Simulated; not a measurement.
Results of a calculation; reference values are marked as such.
Neutral neodymium, configuration [Xe] 4f4 6s2. Code: a radial shooting solver on a logarithmic mesh with Libxc functionals. Model: Dirac Kohn-Sham, PBE, spin-unpolarised, spherical densities, point nucleus; open shells fill j = l - 1/2 first.

Radial electron density D(r) = 4 pi r^2 rho(r):

| r (bohr) | D(r) (e/bohr) |
|---|---|
| 0.004588 | 32.31 |
| 0.005342 | 38.80 |
| 0.006268 | 46.30 |
| 0.007298 | 53.83 |
| 0.008496 | 61.37 |
| 0.00997 | 68.77 |
| 0.01161 | 74.67 |
| 0.01362 | 79.02 |
| 0.01586 | 80.87 |
| 0.01846 | 80.36 |
| 0.02166 | 77.69 |
| 0.02522 | 74.24 |
| 0.02936 | 71.53 |
| 0.03445 | 71.48 |
| 0.04011 | 75.43 |
| 0.04669 | 83.24 |
| 0.05479 | 93.52 |
| 0.06379 | 101.6 |
| 0.07485 | 104.1 |
| 0.08714 | 99.27 |
| 0.1014 | 89.48 |
| 0.119 | 79.88 |
| 0.1386 | 77.27 |
| 0.1613 | 82.21 |
| 0.1893 | 89.52 |
| 0.2204 | 89.40 |
| 0.2587 | 76.61 |
| 0.3011 | 56.95 |
| 0.3506 | 40.42 |
| 0.4114 | 34.40 |
| 0.4789 | 37.52 |
| 0.5575 | 40.85 |
| 0.6543 | 37.76 |
| 0.7617 | 29.25 |
| 0.8867 | 20.13 |
| 1.041 | 13.71 |
| 1.211 | 10.75 |
| 1.422 | 8.961 |
| 1.655 | 7.107 |
| 1.927 | 4.959 |
| 2.261 | 2.955 |
| 2.632 | 1.700 |
| 3.064 | 1.060 |
| 3.596 | 0.7751 |
| 4.186 | 0.6244 |
| 4.873 | 0.4674 |
| 5.719 | 0.2894 |
| 6.658 | 0.1508 |
| 7.813 | 0.06104 |
| 9.096 | 0.02048 |
| 10.59 | 0.005265 |
| 12.43 | 0.0009106 |
| 14.47 | 0.0001226 |

D(r) has 4 maxima, at r = 0.0165, 0.0731, 0.205, 0.567 bohr, and minima at 0.0321, 0.134, 0.411 bohr, inside which lie 2.02, 11.15, 29.12 electrons.

Timing: the run behind this needed 0.16 s on one thread (processor not recorded).
